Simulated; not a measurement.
Reaction (redistribution): `C[CH]([SiH3])[InH2]` + `[CH3][GaH][O]CO` → `[CH3][GaH][O][InH2]` + `CC([SiH3])CO`

Computed with an electronic-structure code on PBE0-D4/def2-TZVP structures; ΔE is electronic, products minus reactants. CCSD(T)/CBS adds triple-zeta CCSD(T) − MP2 to the extrapolated MP2 energy (def2 sets, frozen cores). Functionals use def2-TZVPP. Elements past krypton have def2 core potentials. For Ga, In outer-core shells are correlated without core-valence functions, which leaves a few kJ/mol of doubt a bond. Scalar relativity is left out up to krypton. One conformer a species, not always the lowest. Close contacts that the SMILES don't draw, and that count in the energies: O···Ga 2.20 Å in `[CH3][GaH][O]CO`.

`C[CH]([SiH3])[InH2]`:

Cartesian coordinates in Å:
```
C 1.276 0.625 -0.705
C 0.229 -0.388 -0.234
Si -1.503 0.094 -0.727
In 0.285 -0.720 1.916
H 2.295 0.324 -0.448
H 1.114 1.609 -0.255
H 1.247 0.762 -1.792
H 0.412 -1.374 -0.677
H -1.614 0.377 -2.188
H -2.471 -0.983 -0.377
H -1.925 1.333 -0.006
H -0.461 -2.112 2.615
H 1.115 0.451 2.879
```

`[CH3][GaH][O]CO`:

Cartesian coordinates in Å:
```
C 0.306 -1.738 0.998
Ga 0.208 0.218 0.955
O 1.096 1.052 -0.478
C 0.110 1.052 -1.400
O -1.153 0.748 -0.693
H 1.188 -2.060 1.558
H -0.572 -2.164 1.488
H 0.378 -2.145 -0.012
H -0.143 1.198 2.128
H -0.009 2.017 -1.912
H 0.191 0.248 -2.145
H -1.599 1.575 -0.487
```

`[CH3][GaH][O][InH2]`:

Z-matrix (Å, degrees):
```
C
Ga 1 1.968
H 1 1.091 2 111.6
H 1 1.092 2 111.0 3 121.8
H 1 1.094 2 109.7 3 -119.9
O 2 1.780 1 119.2 3 17.0
H 2 1.568 1 126.2 3 -164.2
In 6 1.980 2 134.2 1 -10.0
H 8 1.710 6 112.6 2 171.2
H 8 1.718 6 115.1 2 -9.5
```

`CC([SiH3])CO`:

Z-matrix (Å, degrees):
```
C
C 1 1.527
H 1 1.091 2 110.6
H 1 1.092 2 111.6 3 -120.4
H 1 1.095 2 111.0 3 119.5
Si 2 1.884 1 111.1 3 179.1
C 2 1.515 1 112.0 3 -56.1
H 2 1.098 1 109.0 3 62.4
H 6 1.489 2 111.2 1 -177.4
H 6 1.487 2 109.7 1 -57.0
H 6 1.490 2 110.3 1 62.4
O 7 1.416 2 108.7 1 61.7
H 7 1.099 2 110.1 1 -177.3
H 7 1.101 2 109.5 1 -59.1
H 12 0.960 7 108.6 2 -176.0
```

```json
{"level": "r2SCAN-D4", "ΔE (kJ/mol)": "-61.8"}
{"level": "ωB97X-V", "ΔE (kJ/mol)": "-63.3"}
{"level": "MP2/CBS(def2)", "ΔE (kJ/mol)": "-72.5"}
{"level": "CCSD/CBS(def2)", "ΔE (kJ/mol)": "-68.5"}
```

(1) What does CCSD(T)/CBS give? (Best estimate.)

Largest T1 diagnostic among the species: 0.016.

Answers

(1) The program gave: -67.9 kJ/mol. The listed levels differ from it by 6.1, 4.6, -4.6, -0.6 kJ/mol.

The D4 term adds +3.3 kJ/mol with B3LYP and +1.5 kJ/mol with PBE0; it sums over pairs of atoms, weighted by their polarisabilities, and B3LYP, whose exchange is more repulsive, gets the larger term. From PBE to PBE0 (25 % exact exchange), in def2-TZVPP and without D4, ΔE moves by +4.2 kJ/mol.

CCSD(T)/CBS has its own doubt, a few kJ/mol and more with outer-core shells, so smaller differences from it don't rank the levels.

B3LYP here is the variant with VWN-RPA as its local correlation; programs differ in this.

Wall-clock times of runs on species here (10 to 15 atoms): PBE0-D4/def2-TZVPP single point (4 runs), 3.9 to 4.3 s each; r2SCAN-D4/def2-TZVPP single point (4 runs), 6 to 7 s each; wB97X-V/def2-TZVPP single point (4 runs), 9.5 to 11 s each; PBE0-D4/def2-TZVP relaxation (4 runs), 31 s to 4.5 min each; PBE0-D4/def2-TZVP vibrational analysis (3 runs), 2.8 to 4.1 min each; CCSD(T)/def2-TZVPP single point (4 runs), 4.6 to 15 min each. They ran on 4 threads of Arm Neoverse V1. The hosts were shared, so the times are rough. The program was a development build.
